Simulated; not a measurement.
Ideal-gas functions of B$_{2}$F$_{3}$H, SMILES `FBB(F)F` at 298.15 K and 1 bar, from a frequency run at PBE0-D4/def2-TZVP.

Molar mass 79.63 g/mol, point group Cs (symmetry number 1), electronic degeneracy 1, moments of inertia 56.982, 164.555, 203.257 u Å². Harmonic wavenumbers (cm⁻¹, unscaled): 46, 202, 214, 439, 623, 750, 847, 1109, 1250, 1371, 1403, 2588.

Use S(trans) = R[1.5 ln M + 2.5 ln T − 1.1517]; rotational temperatures θ = 24.2544 K / I; S(rot) = R[ln(√π/σ · √(T³/θAθBθC)) + 1.5]; for each mode x = 1.438777 ν̃/T, S = R[x/(eˣ − 1) − ln(1 − e⁻ˣ)] and H = RT x/(eˣ − 1); 1 cm⁻¹ = 0.0119627 kJ/mol; R = 8.31446 J/(mol·K).

Q: By hand: the entropy, in J/(mol·K).

A: Translation 163.4. Rotation: θ = 0.4257, 0.1474, 0.1193 K, giving 108.6. Vibration, mode by mode: 20.85, 8.85, 8.41, 3.47, 1.72, 1.05, 0.72, 0.25, 0.14, 0.08, 0.07, 0.00, in all 45.6. Electronic 0.0. Sum 317.6 J/(mol·K).

Q: By hand: H − E and G − E in kJ/mol, counted from the electronic energy.

A: Zero-point energy ½ × 10842 × 0.0119627 = 64.8; thermal vibration 6.8; translation, rotation and pV give 4 RT = 9.9. H − E = 81.5 kJ/mol, and G − E = 81.5 − 298.15 × 317.6/1000 = -13.2 kJ/mol.

Vibration gives 14 % of the entropy, 20.8 J/(mol·K) of it from the mode under 150 cm⁻¹: soft modes count most, and the harmonic formula is weakest for them. The sum counts one conformer and one mirror image; others add a mixing term.

Wall times of runs on this molecule (6 atoms): PBE0-D4/def2-TZVP relaxation, 59 s; PBE0-D4/def2-TZVP vibrational analysis, 63 s. They ran on 2 threads of Arm Neoverse V1. The hosts were shared with other jobs. The program was a development build.
